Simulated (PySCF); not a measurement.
Compound: C6H5NP2S.
Atom-mapped SMILES: `[CH3:1][S:2][c:3]1[cH:4][p:5][c:6]([C:7]#[N:8])[p:9][cH:10]1` (hydrogens: H11, H12, H13 on C1; H14 on C4; H15 on C10)

All values: PBE0/pcSseg-1 and CAM-B3LYP/def2-SVPD (PySCF, non-relativistic), on one gas-phase PBE0-D3(BJ)/def2-SVP geometry that isn't relaxed in the solvent. The solvent is an IEF-PCM continuum (cavity from Bondi-type radii × 1.2). Specific hydrogen bonds and non-electrostatic terms are outside this model.

Gas phase at PBE0/pcSseg-1: HOMO -7.11 eV, LUMO -2.80 eV, dipole 7.14 D.

What does the continuum do to the energy, the frontier levels and the dipole at PBE0/pcSseg-1 in cyclohexane and acetonitrile?

| solvent | ε | E(solvent) − E(gas) (kJ/mol) | polarisation term (kJ/mol) | distortion of the solute (kJ/mol) | HOMO (eV) | LUMO (eV) | dipole (D) |
| --- | --- | --- | --- | --- | --- | --- | --- |
| cyclohexane | 2.017 | -14.78 | -16.29 | 1.51 | -6.98 | -2.72 | 8.21 |
| acetonitrile | 35.69 | -37.02 | -46.65 | 9.63 | -6.85 | -2.67 | 9.81 |

The first energy column is the sum of the next two and covers electrostatics alone. From cyclohexane to acetonitrile the lowering changes by a factor 2.50, Onsager's factor (ε − 1)/(2ε + 1) by 2.37 and ε itself by 17.7.

Which radius a makes the point-dipole formula ΔE = −[(ε − 1)/(2ε + 1)]·μ²/a³ give the value in acetonitrile, with the gas-phase dipole?

μ = 2.811 au and |ΔE| = 0.01410 Eh give a = 3.41 Å; the farthest nucleus lies 5.19 Å from the centroid of the nuclei, so such a sphere wouldn't even hold the nuclei. The formula assumes a rigid point dipole at the centre of a sphere.

Which Hirshfeld charges (PBE0/pcSseg-1) respond most in acetonitrile (means over atoms taken as equivalent)?

```tsv
atoms	environment	gas (e)	solvent (e)	change
N8	nitrile nitrogen	-0.220	-0.289	-0.069
H14/H15	aromatic hydrogen	+0.046	+0.059	+0.013
C4/C10	aromatic CH carbon	-0.117	-0.108	+0.009
H11/H12/H13	methyl hydrogen	+0.056	+0.065	+0.009
C6	substituted aromatic carbon	-0.122	-0.130	-0.008
C7	nitrile carbon	+0.045	+0.052	+0.007
C1	S-methyl carbon	-0.110	-0.103	+0.007
S2	sulfide sulfur	+0.062	+0.058	-0.004
```

Gas phase at CAM-B3LYP/def2-SVPD: HOMO -8.20 eV, LUMO -1.80 eV, dipole 7.11 D.

What does the continuum do to the energy, the frontier levels and the dipole at CAM-B3LYP/def2-SVPD in acetonitrile?

```csv
solvent,ε,E(solvent) − E(gas) (kJ/mol),polarisation term (kJ/mol),distortion of the solute (kJ/mol),HOMO (eV),LUMO (eV),dipole (D)
acetonitrile,35.69,-38.06,-48.31,10.25,-7.93,-1.64,9.77
```

How does the static polarisability (CAM-B3LYP/def2-SVPD, frozen core, with the continuum's full static response) change?

```
      medium  isotropic (au)  principal values (au)  ⟨r²⟩ of the electrons (bohr²)
         gas           153.6     85.1, 144.3, 231.4                         2580.1
acetonitrile           233.3    127.4, 228.5, 344.1                         2584.3
```

The isotropic value in acetonitrile is 1.52 times the gas-phase one; no cavity-field correction is applied. ⟨r²⟩ is taken about the centre of nuclear charge.

Conformer computed: `[CH3:1][S:2][c:3]1[cH:4][p:5][c:6]([C:7]#[N:8])[p:9][cH:10]1`: C1–S2–C3–C4 -179°.

Wall time of the runs with 15 atoms in the input: PBE0/pcSseg-1 NMR shielding (3 runs), 78 to 90 s each; TDDFT CAM-B3LYP/def2-SVPD (2 runs), 2.2 to 14 min each. They ran on one thread of Arm Neoverse N1. Each time covers all that its run computed. The hosts were shared with other jobs, which can slow a run.
